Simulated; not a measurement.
Values are calculated unless marked as measured or tabulated.
The ytterbium ion Yb2+, configuration [Kr] 4d10 4f14 5s1 5p6 5f1 (not the ground configuration).

Level of theory: Dirac Kohn-Sham, AM05, spin-unpolarised, spherical densities, point nucleus; open shells are shared between the two j in proportion to 2j + 1 (a radial shooting solver on a logarithmic mesh with Libxc functionals).

Energy parts (Ry):
part                       energy
total                 -28128.7936
kinetic                31248.4643
electron-nucleus      -69752.6021
Hartree                10946.2938
exchange-correlation    -570.9496

Orbitals (lengths in bohr, moments of r in powers of bohr):
| orbital | occ. | eigenvalue (Ry) | <1/r> | <r> | <r^4> |
|---|---|---|---|---|---|
| 1s1/2 | 2 | -4494.046 | 80.62 | 0.01967 | 7.568e-07 |
| 2s1/2 | 2 | -762.5810 | 19.46 | 0.08278 | 0.0001158 |
| 2p1/2 | 2 | -727.5411 | 19.43 | 0.06875 | 0.00007047 |
| 2p3/2 | 4 | -650.6762 | 16.68 | 0.07624 | 0.00009818 |
| 3s1/2 | 2 | -173.2429 | 7.130 | 0.2164 | 0.004355 |
| 3p1/2 | 2 | -157.7799 | 7.048 | 0.2062 | 0.003883 |
| 3p3/2 | 4 | -141.4665 | 6.342 | 0.2202 | 0.004970 |
| 3d3/2 | 4 | -115.1297 | 6.233 | 0.1935 | 0.003447 |
| 3d5/2 | 6 | -111.5620 | 6.062 | 0.1979 | 0.003718 |
| 4s1/2 | 2 | -35.52668 | 2.985 | 0.4883 | 0.1060 |
| 4p1/2 | 2 | -29.27608 | 2.875 | 0.4960 | 0.1181 |
| 4p3/2 | 4 | -25.57772 | 2.627 | 0.5287 | 0.1523 |
| 4d3/2 | 4 | -15.29593 | 2.405 | 0.5541 | 0.2089 |
| 4d5/2 | 6 | -14.62322 | 2.344 | 0.5657 | 0.2270 |
| 5s1/2 | 1 | -5.87015 | 1.121 | 1.193 | 3.792 |
| 5p1/2 | 2 | -4.13813 | 0.9932 | 1.328 | 6.138 |
| 5p3/2 | 4 | -3.65369 | 0.9109 | 1.429 | 8.216 |
| 4f5/2 | 6 | -2.12758 | 1.773 | 0.7468 | 1.546 |
| 4f7/2 | 8 | -2.02877 | 1.743 | 0.7623 | 1.717 |
| 5d3/2 | 0 | -1.48662 | 0.6228 | 2.056 | 42.25 |
| 5d5/2 | 0 | -1.44557 | 0.6072 | 2.105 | 46.41 |
| 6s1/2 | 0 | -1.41623 | 0.4261 | 3.017 | 154.5 |
| 6p1/2 | 0 | -1.05520 | 0.3494 | 3.650 | 331.3 |
| 6p3/2 | 0 | -0.99271 | 0.3256 | 3.891 | 418.6 |
| 5f5/2 | 0.428571 | -0.45689 | 0.2014 | 5.816 | 2088 |
| 5f7/2 | 0.571429 | -0.45620 | 0.2014 | 5.830 | 2105 |

The highest occupied level is 5f7/2 at -6.207 eV. The configuration is held as typed, so some empty levels lie below it. Summed over all electrons, <r^2> = 70.22 bohr^2, which gives a Langevin (diamagnetic) susceptibility term of -55.6 x 10^-6 cm^3/mol.

Run on one thread of a shared host, so times are rough (Arm Neoverse N1): 0.33 s of CPU time, 0.33 s wall, 17 iterations on 2587 mesh points.
